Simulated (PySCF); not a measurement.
# Orbital picture of BAt

r²SCAN at R = 2.246 Å; basis B aug-cc-pVDZ, At aug-cc-pVDZ-PP with ECP60; scalar-relativistic core potentials; PySCF 2.14. State: ¹Σ⁺ (singlet), closed shell. Only the outer orbitals are listed, counted within each symmetry, core potentials removing the inner ones.

| orbital | occ. | ε (eV) | on B (%) | main shells (%) |
| --- | --- | --- | --- | --- |
| 5σ | 2 | -20.50 | 10 | 90 At s |
| 6σ | 2 | -11.42 | 68 | 63 B s, 29 At p |
| 3π | 2 | -7.50 | 10 | 89 At p, 10 B p |
| 3π | 2 | -7.50 | 10 | 89 At p, 10 B p |
| 7σ | 2 | -6.33 | 70 | 43 B s, 31 At p, 27 B p |
| 4π | 0 | -3.11 | 87 | 88 B p, 9 At p |
| 4π | 0 | -3.11 | 87 | 88 B p, 9 At p |
| 8σ | 0 | -0.61 | 49 | 57 B p, 57 At p |

Question: Which are the highest filled and the lowest empty level, where do they sit, and how wide is the gap?

Answer: Highest filled 7σ at -6.33 eV (in %: 43 B s, 31 At p, 27 B p); lowest empty 4π at -3.11 eV (in %: 88 B p, 9 At p); the gap at r²SCAN is 3.22 eV.

The bond order (Mayer) is 1.23 and the ⟨S²⟩ is 0.000. The charge on B (Mulliken, basis-dependent) is -0.36. The charge on B (Löwdin, basis-dependent) is -0.37. The dipole moment (positive dipole means B(−)At(+)) is 1.42 D.

These are scalar-relativistic numbers at best; spin–orbit coupling would shift them, the dissociation energy most.
